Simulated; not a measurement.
Problem. The mean radii <r> (bohr) of the occupied orbitals of an atom or ion are listed with their occupations. Calculated with a radial shooting solver on a logarithmic mesh with Libxc functionals: scalar-relativistic Kohn-Sham, PBE, spin-unpolarised, spherical densities, finite nucleus; Fermi nuclear charge, rms radius of each element as measured or else 0.836 A^(1/3) + 0.57 fm.

orbital  occ.      <r>
1s          2  0.01200
2s          2  0.05032
2p          6  0.04811
3s          2   0.1301
3p          6   0.1364
3d         10   0.1246
4s          2   0.2794
4p          6   0.3047
4d         10   0.3149
4f         14   0.3047
5s          2   0.5670
5p          6   0.6436
5d         10   0.7443
6s          2    1.264
6p          6    1.642
5f         13    1.181

Name the element and its charge.

Solution. Z = 100, fermium, charge +1: Fm+ in [Rn] 5f13. The 1s radius gives Z: for a bare nucleus <r> = (2 gamma + 1)/(2Z) with gamma = sqrt(1 - (Z/c)^2), 0.01184 bohr for Z = 100, and screening makes it slightly larger (0.01200 here). The occupations add up to 99, and the charge is Z minus that.

Cost: the calculation behind this took 0.18 s on one thread (processor not recorded).
